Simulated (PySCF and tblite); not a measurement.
Values are calculated unless marked as measured or tabulated.
C₈H₁₁N, numbered as in [CH3:1][NH:2][CH2:3][c:4]1[cH:5][cH:6][cH:7][cH:8][cH:9]1.

Search: ETKDG and KDG, MMFF94s, GFN2-xTB, 90 starts; geometries at PBE0-D3(BJ)/def2-SVP. Energies: PBE0-D3(BJ)/def2-SVPD (IEF-PCM, chloroform), with GFN2-xTB thermal terms (modes under about 100 cm⁻¹ blended into free rotors). Symmetry numbers and mirror images are counted. Conformers within 3 kcal/mol (GFN2-xTB free energy) were kept, 8 at most. Couplings: B3LYP/pcSseg-1 with pcJ-1 on H (gas phase; spin-dipole term only for pairs with B, N, F, Si or P). Couplings are for ¹H. (PySCF 2.14, tblite 0.8.)

Torsions listed: C1–N2–C3–C4, N2–C3–C4–C5. Of a mirror pair one member is shown.

```
conformer         shape  weight %
        1    -74°, 148°      47.2
        2  -177°, -147°      33.1
        3     62°, -97°      19.7
```

Problem. Give the couplings in each conformer and the averages at 298.15 K (pairs that fast motion interchanges averaged).

Solution. 
```
 coupling  pairs      1      2      3  average (Hz)
²J(H1,H1)      3  -12.9  -12.8  -12.8         -12.8
³J(H1,H2)      3    7.2    7.1    6.9           7.1
³J(H2,H3)      2    3.0    8.9    9.2           6.2
²J(H3,H3)      1  -16.1  -15.7  -15.9         -15.9
⁴J(H3,H5)      4   -1.1   -1.1   -0.3          -0.9
⁶J(H3,H7)      2   -1.0   -1.0   -0.4          -0.9
³J(H5,H6)      2    8.6    8.6    8.4           8.6
⁴J(H5,H7)      2    0.8    0.8    0.8           0.8
⁴J(H5,H9)      1    1.4    1.4    1.4           1.4
³J(H6,H7)      2    8.2    8.2    8.3           8.2
⁴J(H6,H8)      1    0.9    0.9    0.9           0.9
```

Only couplings over up to 6 bonds are listed; longer-range ones, if any, are left out.

Time and hardware: the run behind this (20 atoms in its input) needed 5.9 min on one thread of Arm Neoverse V1. The host was shared with other jobs.
